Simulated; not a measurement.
A set of 12 reactions (hydrogenolysis), with CCSD(T)/CBS values in kJ/mol:

```
                                                            reaction     ΔE
                                 `CCCCCCCCO` + H₂ → `CCCCCO` + `CCC`  -59.8
                       `[SiH3]C[CH2][GeH3]` + H₂ → GeH₄ + `CC[SiH3]`  -35.0
                                         `CNBS` + H₂ → `BS` + CH₃NH₂  101.9
                                     `CC(F)OCF` + H₂ → `FCOCF` + CH₄  -39.9
                    `C[SiH](N)O[SiH3]` + H₂ → `C[SiH2]O[SiH3]` + NH₃   48.6
        `[CH3][Al]([CH3])[N]=C=O` + H₂ → `[CH3][AlH][CH3]` + `N=C=O`  142.6
                  `N#[C][In]([F])[Cl]` + H₂ → `C#N` + `[F][InH][Cl]`   -5.4
                  `O[SiH2][SiH2][SeH]` + H₂ → `O[SiH2][SiH3]` + H₂Se   50.2
                   `F[SiH2][CH2][AlH2]` + H₂ → `[AlH3]` + `C[SiH2]F`   -1.7
                                    `FC/C=C/Br` + H₂ → `C=CCF` + HBr  -73.3
`CC[N](C)[Sn]([Cl])([Cl])[Cl]` + H₂ → `[Cl][SnH]([Cl])[Cl]` + `CCNC`   -2.2
                                     `N=C(F)Cl` + H₂ → `N=CCl` + H–F  -76.3
```

Program: an electronic-structure code. Geometries: PBE0-D4/def2-TZVP. ΔE: electronic, gas phase. CCSD(T)/CBS is the MP2 limit (def2-TZVPP, def2-QZVPP) plus CCSD(T) − MP2 in def2-TZVPP, frozen cores. This one scheme is used for every species. DFT in def2-TZVPP. B3LYP here is the variant with VWN-RPA as its local correlation; programs differ in this. def2 core potentials past Kr. For Br, Ge, In, Se, Sn outer-core shells are correlated without core-valence functions, which leaves a few kJ/mol of doubt a bond. Scalar relativity is left out up to krypton. Each species was taken in one conformer, which may not be the lowest.

**Question.** Give the mean, mean absolute and largest difference (level minus CCSD(T)/CBS, kJ/mol) for: r2SCAN-D4, B3LYP-D4, ωB97X-V, ωB97M-V, r2SCAN, HF/def2-TZVPP, MP2/def2-TZVPP, SCS-MP2/def2-TZVPP, CCSD/def2-TZVPP, HF/def2-QZVPP, SCS-MP2/def2-QZVPP, HF/CBS(def2), MP2/CBS(def2), CCSD/CBS(def2). (Best estimate.)

**Answer.** The calculation gave: 
| level | mean | mean absolute | largest |
| --- | --- | --- | --- |
| r2SCAN-D4 | 1.8 | 5.8 | 26.8 |
| B3LYP-D4 | -2.3 | 5.5 | 15.7 |
| ωB97X-V | -3.1 | 6.2 | 18.3 |
| ωB97M-V | -1.9 | 5.0 | 16.0 |
| r2SCAN | -0.2 | 6.2 | 26.5 |
| HF/def2-TZVPP | -23.6 | 23.6 | -59.9 |
| MP2/def2-TZVPP | 5.2 | 5.2 | 8.8 |
| SCS-MP2/def2-TZVPP | -0.8 | 3.4 | -5.9 |
| CCSD/def2-TZVPP | -6.7 | 6.9 | -16.5 |
| HF/def2-QZVPP | -23.7 | 23.7 | -59.8 |
| SCS-MP2/def2-QZVPP | 0.0 | 2.1 | 4.0 |
| HF/CBS(def2) | -23.7 | 23.7 | -59.8 |
| MP2/CBS(def2) | 6.8 | 7.1 | 13.9 |
| CCSD/CBS(def2) | -5.1 | 5.1 | -11.4 |

The largest T1 diagnostic in the set is 0.018, for `N=C=O` (customary mark 0.02).

CCSD(T)/CBS is a level of theory with its own doubt, and the functionals carry their triple-zeta basis error, so these figures describe this set and don't rank the functionals.

Wall-clock times of runs on species here (2 to 27 atoms): PBE0-D4/def2-TZVPP single point (37 runs), 0.05 to 12 s each on 2 to 5 threads, plus one NVIDIA H100 GPU for 5 of the runs; B97M-V/def2-TZVPP single point (34 runs), 0.15 to 16 s each on 2 to 5 threads, plus one NVIDIA H100 GPU for 3 of the runs; CCSD(T)/def2-TZVPP single point (37 runs), 0.1 s to 3.3 min each on 2 to 5 threads, plus one NVIDIA H100 GPU for 9 of the runs; PBE0-D4/def2-TZVP vibrational analysis (32 runs), 0.15 s to 6.1 min each on 2 to 5 threads, plus one NVIDIA H100 GPU for one of the runs. They ran on various AMD EPYC, Arm Neoverse and Intel Xeon processors (where recorded). Some hosts and some GPUs were shared, and the program was a development build.
